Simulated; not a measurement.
Species: Cn. Configuration: [Rn] 5f14 6d10 7s1 7p1 (a chosen configuration; the ground configuration is not known).

Method: scalar-relativistic Kohn-Sham, BLYP, spin-polarised, spherical densities, point nucleus; open shells are filled with parallel spins first (spin-orbit coupling, left out, can overturn this in heavy ions); computed with a radial shooting solver on a logarithmic mesh with Libxc functionals.

Energy parts (eV):
part                       energy
total                 -1280884.59
kinetic                1730095.84
electron-nucleus      -3447210.97
Hartree                 454914.77
exchange-correlation    -18684.22

Orbitals (lengths in bohr, moments of r in powers of bohr; r(max) is where P^2 peaks):
| orbital | occ. | eigenvalue (eV) | r(max) |
|---|---|---|---|
| 1s up | 1 | -193815.8 | 0.005187 |
| 1s down | 1 | -193815.8 | 0.005187 |
| 2s up | 1 | -39472.81 | 0.03401 |
| 2s down | 1 | -39472.80 | 0.03401 |
| 2p up | 3 | -29384.27 | 0.03185 |
| 2p down | 3 | -29384.26 | 0.03185 |
| 3s up | 1 | -10565.54 | 0.09874 |
| 3s down | 1 | -10565.53 | 0.09874 |
| 3p up | 3 | -7881.187 | 0.1080 |
| 3p down | 3 | -7881.176 | 0.1080 |
| 3d up | 5 | -6305.233 | 0.08951 |
| 3d down | 5 | -6305.223 | 0.08951 |
| 4s up | 1 | -3012.779 | 0.2192 |
| 4s down | 1 | -3012.764 | 0.2192 |
| 4p up | 3 | -2147.204 | 0.2468 |
| 4p down | 3 | -2147.187 | 0.2468 |
| 4d up | 5 | -1547.742 | 0.2496 |
| 4d down | 5 | -1547.723 | 0.2496 |
| 4f up | 7 | -991.0562 | 0.2103 |
| 4f down | 7 | -991.0387 | 0.2103 |
| 5s up | 1 | -779.0147 | 0.4371 |
| 5s down | 1 | -778.9916 | 0.4371 |
| 5p up | 3 | -491.9328 | 0.5034 |
| 5p down | 3 | -491.9065 | 0.5034 |
| 5d up | 5 | -273.9543 | 0.5538 |
| 5d down | 5 | -273.9174 | 0.5538 |
| 6s up | 1 | -139.9924 | 0.8671 |
| 6s down | 1 | -139.9369 | 0.8672 |
| 5f up | 7 | -74.7839 | 0.6128 |
| 5f down | 7 | -74.7368 | 0.6128 |
| 6p up | 3 | -63.5834 | 1.061 |
| 6p down | 3 | -63.4795 | 1.061 |
| 7s up | 1 | -11.7070 | 2.041 |
| 7s down | 0 | -10.9452 | 2.031 |
| 6d up | 5 | -10.4969 | 1.392 |
| 6d down | 5 | -10.0628 | 1.385 |
| 7p up | 1 | -2.2285 | 3.230 |

The highest occupied level is 7p up at -2.229 eV. The configuration is held as typed, so some empty levels lie below it. Summed over all electrons, <r^2> = 90.00 bohr^2, which gives a Langevin (diamagnetic) susceptibility term of -71.3 x 10^-6 cm^3/mol. Spin moment in Bohr magnetons: 2.

The run behind this took 0.47 s on one thread (processor not recorded).
